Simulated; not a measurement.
`[C]#C[SiH2]OC` radical. Charge 0, multiplicity 2.

```xyz
10

C     0.089   -0.861   -2.908
C     0.500   -0.351   -1.886
Si    1.102    0.387   -0.317
O    -0.152    0.831    0.627
C    -1.136   -0.069    1.092
H     1.941   -0.647    0.341
H     1.870    1.612   -0.616
H    -1.814    0.480    1.746
H    -0.689   -0.892    1.661
H    -1.711   -0.488    0.260
```

Problem. List the harmonic frequencies (cm⁻¹, unscaled) at PBE0-D4/def2-TZVP. (An estimate is asked.)

Solution. The program gave: 69, 92, 137, 169, 203, 350, 620, 631, 740, 790, 894, 946, 1153, 1183, 1216, 1481, 1495, 1498, 2153, 2226, 2276, 3022, 3088, 3131.

Problem. Is this a minimum?

Solution. Yes, all 24 modes are real.

Problem. Give the ideal-gas thermochemistry at 298.15 K and 1 bar (rigid rotor, harmonic oscillator; point group C1, symmetry number 1).

Solution. Zero-point energy 176.8 kJ/mol; H(298) − E = 198.2 kJ/mol; entropy 356.2 J/(mol·K), of which translation 164.3, rotation 110.5, vibration 75.6, electronic 5.8; G(298) − E = 92.0 kJ/mol. Modes under 100 cm⁻¹ are hindered rotations or soft bends, so the harmonic entropy is rough.

Wall times of runs on this molecule (10 atoms): PBE0-D4/def2-TZVP relaxation, 97 s; PBE0-D4/def2-TZVP vibrational analysis, 4.4 min. They ran on 4 threads (processor not recorded). The program was a development build.
